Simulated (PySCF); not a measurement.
Bonding in `C=C[P@@](C)(CO)=N[SiH3]`

C4H12NOPSi.
Atom-mapped SMILES: `[CH2:1]=[CH:2][P@@:3]([CH3:4])([CH2:5][OH:6])=[N:7][SiH3:8]` (hydrogens: H9, H10 on C1; H11 on C2; H12, H13, H14 on C4; H15, H16 on C5; H17 on O6; H18, H19, H20 on Si8)

Cartesian coordinates in Å at the PBE0-D3(BJ)/def2-SVP level; atoms count from 1:
```
atom  x, y, z in Å
C1    -2.2714   -1.2500    0.8328
C2    -1.3201   -0.3483    1.0862
P3    -0.1153    0.2821   -0.0999
C4    -0.4380   -0.5338   -1.6886
C5    -0.4771    2.0707   -0.3503
O6     0.6644    2.6328   -0.9032
N7     1.3832    0.2818    0.3736
Si8    2.5056   -0.8880    0.9022
H9    -2.9431   -1.6059    1.6199
H10   -2.4199   -1.6789   -0.1629
H11   -1.1867    0.0465    2.1008
H12   -1.4935   -0.4678   -1.9892
H13   -0.1221   -1.5857   -1.6428
H14    0.1834   -0.0101   -2.4301
H15   -1.3404    2.2085   -1.0223
H16   -0.7487    2.4948    0.6392
H17    1.4070    2.1520   -0.4796
H18    2.8398   -1.9153   -0.1469
H19    2.0350   -1.6640    2.1025
H20    3.7875   -0.2188    1.2833
```

Bond orders from the PBE0/pcSseg-1 density (PySCF). Isolated species at its PBE0-D3(BJ)/def2-SVP geometry (one conformer only).

**Question.** Where do the orders between heavy atoms depart from those drawn in the SMILES?

**Answer.** The largest departure is 0.473, at P3–N7 (drawn double, 1.527). Drawn double or triple, more than 0.30 short of the drawn order: P3–N7 (1.527).

**Question.** Set the Mayer orders of the bonds beside their lengths.

**Answer.** 
```csv
bond,drawn as,length (Å),Mayer order
C1–C2,double,1.335,1.941
C2–P3,single,1.804,0.902
P3–C4,single,1.815,0.985
P3–C5,single,1.842,0.930
C5–O6,single,1.387,0.981
P3–N7,double,1.572,1.527
N7–Si8,single,1.705,1.044
C1–H9,single,1.094,0.944
C1–H10,single,1.094,0.946
C2–H11,single,1.097,0.935
C4–H12,single,1.099,0.927
C4–H13,single,1.099,0.939
C4–H14,single,1.100,0.933
C5–H15,single,1.103,0.929
C5–H16,single,1.110,0.927
O6–H17,single,0.981,0.903
Si8–H18,single,1.506,0.899
Si8–H19,single,1.505,0.906
Si8–H20,single,1.495,0.926
```

Bonds between the same two heavy elements. C–P: lowest C2–P3 (0.902, 1.804 Å), highest P3–C4 (0.985, 1.815 Å); in 2 of the 3 pairs the longer bond (by over 0.003 Å) has the higher order (by 0.02 or more).

**Question.** Sum the orders of all bonds at each heavy atom with more than one neighbour and set the sums beside the valence in the SMILES.

**Answer.** C1 3.831 (drawn 4), C2 3.778 (drawn 4), P3 4.344 (drawn 5), C4 3.784 (drawn 4), C5 3.767 (drawn 4), O6 1.884 (drawn 2), N7 2.571 (drawn 3), Si8 3.775 (drawn 4). Orders between atoms that aren't bonded are not in these sums.

Mayer orders depend on the basis set.

Timing: the PBE0/pcSseg-1 NMR shielding run behind this (20 atoms in its input) took 31 s (wall time) on one thread of Intel Xeon 6975P-C, with a peak memory of 1.1 GiB. The host was shared with other jobs, which can slow a run.
